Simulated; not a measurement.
Species: Yb+. Configuration: [Xe] 4f14 6p1 (not the ground configuration).

Method: scalar-relativistic Kohn-Sham, SCAN, spin-polarised, spherical densities, finite nucleus; open shells are filled with parallel spins first (spin-orbit coupling, left out, can overturn this in heavy ions); meta-GGA in the generalised Kohn-Sham scheme; Fermi nuclear charge, rms radius 5.3108 fm; computed with a radial shooting solver on a logarithmic mesh with Libxc functionals.

Energy parts (Ry):
| part | energy |
|---|---|
| total | -28119.7391 |
| kinetic | 30638.1432 |
| electron-nucleus | -69173.5602 |
| Hartree | 11003.2803 |
| exchange-correlation | -587.6024 |

Orbitals (lengths in bohr, moments of r in powers of bohr):
| orbital | occ. | eigenvalue (Ry) | <r> | <r^2> |
|---|---|---|---|---|
| 1s up | 1 | -4506.858 | 0.01966 | 0.0005301 |
| 1s down | 1 | -4506.857 | 0.01966 | 0.0005301 |
| 2s up | 1 | -765.8778 | 0.08329 | 0.008204 |
| 2s down | 1 | -765.8776 | 0.08329 | 0.008204 |
| 2p up | 3 | -674.7940 | 0.07414 | 0.006714 |
| 2p down | 3 | -674.7937 | 0.07414 | 0.006714 |
| 3s down | 1 | -173.8770 | 0.2164 | 0.05355 |
| 3s up | 1 | -173.8768 | 0.2164 | 0.05355 |
| 3p down | 3 | -146.2338 | 0.2161 | 0.05413 |
| 3p up | 3 | -146.2336 | 0.2161 | 0.05413 |
| 3d up | 5 | -112.5586 | 0.1962 | 0.04515 |
| 3d down | 5 | -112.5586 | 0.1962 | 0.04515 |
| 4s down | 1 | -35.04234 | 0.4878 | 0.2685 |
| 4s up | 1 | -35.04184 | 0.4878 | 0.2685 |
| 4p down | 3 | -25.92799 | 0.5180 | 0.3053 |
| 4p up | 3 | -25.92745 | 0.5180 | 0.3052 |
| 4d down | 5 | -13.89920 | 0.5602 | 0.3645 |
| 4d up | 5 | -13.89885 | 0.5602 | 0.3645 |
| 5s up | 1 | -4.71108 | 1.206 | 1.641 |
| 5s down | 1 | -4.71044 | 1.206 | 1.640 |
| 5p up | 3 | -2.65316 | 1.444 | 2.378 |
| 5p down | 3 | -2.65066 | 1.441 | 2.368 |
| 4f up | 7 | -0.83077 | 0.7825 | 0.8466 |
| 4f down | 7 | -0.82954 | 0.7796 | 0.8350 |
| 6p up | 1 | -0.48321 | 4.593 | 23.60 |

The highest occupied level is 6p up at -6.574 eV. The spin density at the nucleus is 0.0192 e/bohr^3 (1s -0.0294, 2s 0.0168, 3s 0.1264, 4s 0.1316, 5s -0.2263).

Timing: the calculation behind this needed 0.28 s of wall time on one thread (processor not recorded).
